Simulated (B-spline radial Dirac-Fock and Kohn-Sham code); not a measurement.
Method: relaxed Dirac-Fock hole states (ΔSCF) with Breit and QED corrections and a finite nucleus. Computed with a radial atomic solver. Correlation and solid-state effects are left out.

Q: Identify the element and charge state from the binding energies below (tabulated ground configuration; the least bound level is included).

```csv
level,binding energy (eV)
K,108347.2
L2,20673.4
M3,5481.4
M4,4939.1
N1,2697.3
N2,2541.9
"N6,7",1732.6
```

A: Ac³⁹⁺: Z = 89 with 50 electrons, [Kr] 4d10 4f4. The hydrogen-like estimate √(E/Ry) = 89.2 for the K level lies 0.2 above Z (screening lowers it, relativity raises it); the outermost level, at 1732.6 eV, fixes the charge.

Q: An atom or ion in its tabulated ground configuration has these computed binding energies (the last is its least bound level). Which is it?

```
level  binding energy (eV)
   1s             150058.1
   2s              32864.1
3p3/2               9755.7
3d3/2               9145.1
3d5/2               8855.5
   4s               5681.4
   4p               5151.1
```

A: Md⁶⁸⁺: Z = 101 with 33 electrons, [Ar] 3d10 4s2 4p3. The hydrogen-like estimate √(E/Ry) = 105.0 for the K level lies 4.0 above Z (screening lowers it, relativity raises it); the outermost level, at 5151.1 eV, fixes the charge.

Q: Identify the element and charge state from the binding energies below (tabulated ground configuration; the least bound level is included).

| level | binding energy (eV) |
| --- | --- |
| 1s | 77587.8 |
| 2s | 18043.5 |
| 2p1/2 | 17553.5 |
| 2p3/2 | 16075.6 |

A: Re⁶⁵⁺: Z = 75 with 10 electrons, [He] 2s2 2p6. The hydrogen-like estimate √(E/Ry) = 75.5 for the K level lies 0.5 above Z (screening lowers it, relativity raises it); the outermost level, at 16075.6 eV, fixes the charge.

Q: An atom or ion in its tabulated ground configuration has these computed binding energies (the last is its least bound level). Which is it?

```csv
level,binding energy (eV)
1s,115622.4
2p1/2,20978.9
3p3/2,4340.3
3d5/2,3584.3
4p1/2,1312.7
6s,78.87
5f,29.71
```

A: U³⁺: Z = 92 with 89 electrons, [Rn] 5f3. The hydrogen-like estimate √(E/Ry) = 92.2 for the K level lies 0.2 above Z (screening lowers it, relativity raises it); the outermost level, at 29.71 eV, fixes the charge.
